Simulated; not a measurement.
Results of a calculation; reference values are marked as such.
The zirconium ion Zr4+, 36 electrons, occupied as [Kr]. Level of theory: scalar-relativistic Kohn-Sham, PBE, spin-polarised, spherical densities, point nucleus (a radial shooting solver on a logarithmic mesh with Libxc functionals).

Unscreened Slater integrals over Kohn-Sham orbitals (hartree). They are taken over the spin-up orbitals. Empty in this configuration: 4d.

| integral | value |
|---|---|
| F0(4p,4p) | 0.68399 |
| F2(4p,4p) | 0.36247 |
| F0(4p,4s) | 0.71681 |
| G1(4p,4s) | 0.48754 |
| F0(4p,3d) | 0.88300 |
| F2(4p,3d) | 0.20336 |
| G1(4p,3d) | 0.066209 |
| G3(4p,3d) | 0.063451 |
| F0(4p,4d) | 0.59001 |
| F2(4p,4d) | 0.29361 |
| G1(4p,4d) | 0.36442 |
| G3(4p,4d) | 0.22387 |
| F0(4s,4s) | 0.75581 |
| F0(4s,3d) | 0.96061 |
| G2(4s,3d) | 0.080450 |
| F0(4s,4d) | 0.60970 |
| G2(4s,4d) | 0.26097 |
| F0(3d,3d) | 2.0182 |
| F2(3d,3d) | 0.98793 |
| F4(3d,3d) | 0.62627 |
| F0(3d,4d) | 0.70626 |
| F2(3d,4d) | 0.12793 |
| F4(3d,4d) | 0.055134 |
| G0(3d,4d) | 0.042770 |
| G2(3d,4d) | 0.047265 |
| G4(3d,4d) | 0.035333 |
| F0(4d,4d) | 0.52814 |
| F2(4d,4d) | 0.27174 |
| F4(4d,4d) | 0.17962 |

Time and hardware: the calculation behind this needed 0.2 s of wall time on one thread (processor not recorded).
